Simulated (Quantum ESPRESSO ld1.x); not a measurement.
Task: Md42+, 59 electrons, occupied as [Kr] 4d10 4f13. Calculated with ld1.x of Quantum ESPRESSO 7.5: Dirac Kohn-Sham, relativistic LDA (MacDonald-Vosko exchange, VWN5 correlation), spin-unpolarised, spherical densities, point nucleus; open shells fill j = l - 1/2 first. Some entries of the table are withheld. Estimate them.

| orbital | occ. | eigenvalue (eV) | <r> (bohr) |
|---|---|---|---|
| 1s1/2 | 2 | -146611.995 | 0.01183 |
| 2s1/2 | 2 | (1) | 0.04877 |
| 2p1/2 | 2 | -28746.023 | 0.03897 |
| 2p3/2 | 4 | -22676.691 | 0.05044 |
| 3s1/2 | 2 | -8834.240 | (2) |
| 3p1/2 | 2 | -8414.342 | 0.1190 |
| 3p3/2 | 4 | -6971.205 | 0.1393 |
| 3d3/2 | 4 | -6344.417 | (3) |
| 3d5/2 | 6 | -6066.934 | (4) |
| 4s1/2 | 2 | -3415.477 | 0.2709 |
| 4p1/2 | 2 | -3221.695 | 0.2673 |
| 4p3/2 | 4 | -2810.516 | 0.3034 |
| 4d3/2 | 4 | (5) | 0.2943 |
| 4d5/2 | 6 | (6) | 0.3041 |
| 4f5/2 | 6 | (7) | 0.2812 |
| 4f7/2 | 7 | (8) | 0.2857 |

Result: 
(1) 2s1/2 eigenvalue (eV): -29683.704
(2) 3s1/2 <r> (bohr): 0.1274
(3) 3d3/2 <r> (bohr): 0.1193
(4) 3d5/2 <r> (bohr): 0.1251
(5) 4d3/2 eigenvalue (eV): -2514.349
(6) 4d5/2 eigenvalue (eV): -2439.330
(7) 4f5/2 eigenvalue (eV): -2052.076
(8) 4f7/2 eigenvalue (eV): -2030.040

Run time: the calculation behind this took 0.74 s of wall time on one thread of Intel Xeon at 2.6 GHz. The host was shared, so the time is rough.
